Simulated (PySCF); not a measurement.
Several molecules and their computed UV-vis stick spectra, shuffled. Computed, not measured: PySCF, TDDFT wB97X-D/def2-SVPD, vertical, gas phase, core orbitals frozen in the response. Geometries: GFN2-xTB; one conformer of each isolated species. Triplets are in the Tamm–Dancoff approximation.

A. `N#C/C(F)=C(\F)[SiH3]`
B. `CC[C@H]1CC[SiH2]O1`
C. `CSC/P=C\C(F)(F)F`
D. `C/C(=C\OC)C(=C=O)F`
E. `N#C[C@@]1(F)[SiH2][C@H]1F`

Lowest singlet levels (six at most, fewer where fewer were computed) with oscillator strengths:

1. 2.16 eV (f 0.000); 5.03 eV (f 0.000); 5.66 eV (f 0.572); 5.68 eV (f 0.140); 6.32 eV (f 0.020); 6.86 eV (f 0.001); T1 1.78 eV
2. 7.24 eV (f 0.003); 7.78 eV (f 0.025); 7.82 eV (f 0.036); 8.24 eV (f 0.031); 8.51 eV (f 0.013); 8.54 eV (f 0.021); T1 7.00 eV
3. 3.94 eV (f 0.062); 4.74 eV (f 0.037); 5.50 eV (f 0.158); 5.59 eV (f 0.082); 6.40 eV (f 0.006); 6.47 eV (f 0.008); T1 2.85 eV
4. 5.82 eV (f 0.000); 5.84 eV (f 0.436); 6.73 eV (f 0.003); 7.14 eV (f 0.004); 7.47 eV (f 0.000); 7.72 eV (f 0.042); T1 3.43 eV
5. 5.45 eV (f 0.008); 6.22 eV (f 0.210); 6.28 eV (f 0.004); 6.62 eV (f 0.011); 6.94 eV (f 0.034); 7.36 eV (f 0.009); T1 4.82 eV

**Question.** Match each spectrum to its molecule.

**Answer.** 1 = D, 2 = B, 3 = C, 4 = A, 5 = E.
- A: S1 at 5.82 eV, HOMO→LUMO+1 (93%); Löwdin shares by element: HOMO carbon 50% or more, nitrogen 14%, fluorine 12% or more (atoms not listed hold the other 25%); LUMO carbon 61%, nitrogen 16% (atoms not listed hold the other 24%); HOMO -10.03 and LUMO -0.37 eV; point group Cs, 2 of its 6 listed states under f = 0.0005.
- B: S1 at 7.24 eV, HOMO→LUMO (86%); Löwdin shares by element: HOMO oxygen 46%, carbon 12% or more, silicon 10%, hydrogen 8% or more (atoms not listed hold the other 24%); LUMO silicon 32%, hydrogen 20% or more, oxygen 10% (atoms not listed hold the other 39%); HOMO -9.65 and LUMO 2.17 eV.
- C: S1 at 3.94 eV, HOMO→LUMO (91%); Löwdin shares by element: HOMO sulfur 64%, carbon 18% or more, phosphorus 6%; LUMO phosphorus 44%, carbon 36% or more, sulfur 6%; HOMO -8.64 and LUMO -0.72 eV.
- D: S1 at 2.16 eV, HOMO→LUMO (88%), HOMO-1→LUMO (11%); Löwdin shares by element: HOMO carbon 50% or more, oxygen 15% or more (atoms not listed hold the other 35%); LUMO carbon 52% or more, oxygen 32% or more, fluorine 9%; HOMO -7.52 and LUMO -0.19 eV.
- E: S1 at 5.45 eV, HOMO→LUMO+1 (71%), HOMO→LUMO (22%); Löwdin shares by element: HOMO carbon 34% or more, silicon 23%, nitrogen 12% (atoms not listed hold the other 31%); LUMO silicon 39%, carbon 21% or more, hydrogen 10% or more (atoms not listed hold the other 30%); HOMO -9.85 and LUMO 0.41 eV.

Timing: 5 timed runs behind this (TDDFT wB97X-D/def2-SVPD; inputs of 10 to 19 atoms) needed 29 s to 1.9 min of wall time each (median 57 s), on one thread of various Arm Neoverse and Intel Xeon processors. The hosts were shared with other jobs, which can slow a run.
